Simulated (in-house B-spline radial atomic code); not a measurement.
# Bh⁸⁺: [Rn] 5f13

Computed with an all-electron radial atomic-structure program (B-spline basis): Dirac-Kohn-Sham CAM-B3LYP, spherical fractional occupations, Fermi nucleus of rms radius 5.97332 fm.

Effective charges: Z_r = [3n² - l(l+1)]/(2<r>) from the radius, Z_e = n√(-2ε) from the energy, and Slater's rules. Values are occupation-weighted means over j. An effective charge above Z reflects the relativistic contraction of the inner shells.

```tsv
shell	electrons	ε (eV)	<r> (bohr)	Z_r	Z_e	Slater
1s	2	-169560	0.0107	140.20	111.64	106.70
2s	2	-33832	0.04394	136.55	99.73	102.85
2p	6	-27280	0.04289	116.58	89.56	102.85
3s	2	-9044.4	0.1157	116.68	77.35	95.75
3p	6	-7246.6	0.1223	102.22	69.24	95.75
3d	10	-5644.8	0.1146	91.63	61.11	85.85
4s	2	-2602.1	0.2487	96.51	55.32	79.25
4p	6	-2007.1	0.272	84.55	48.58	79.25
4d	10	-1419.1	0.2847	73.77	40.85	67.85
4f	14	-913.96	0.2724	66.08	32.78	56.45
5s	2	-727.82	0.4974	75.39	36.57	49.35
5p	6	-528.8	0.5633	64.80	31.17	49.35
5d	10	-323.4	0.6481	53.23	24.38	35.85
6s	2	-209.05	1.032	52.33	23.52	18.20
6p	6	-153.77	1.23	43.08	20.17	18.20
5f	13	-148.96	0.804	39.18	16.54	24.80
```

The least bound orbital is 6p3/2 at -143 eV, and it is also the most diffuse (<r> = 1.295 bohr).

Spin-orbit splittings of the orbital energies (j = l + 1/2 above j = l - 1/2 when positive): 2p 8393 eV, 3p 2011 eV, 3d 362.6 eV, 4p 563.3 eV, 4d 95.35 eV, 4f 27.43 eV, 5p 155.2 eV, 5d 22.72 eV, 6p 32.37 eV, 5f 4.339 eV.

For the 1s electron the small component carries 18.3 % of the norm, the zero-frequency Breit interaction raises the level by 883.8 eV, self-energy by 673.3 eV, and vacuum polarisation lowers it by 216.1 eV.

Caution: exact exchange at fractional occupations of open shells leaves self-interaction of up to several eV.

Cost: the run behind this took 8.1 s of wall time on one thread (processor not recorded).
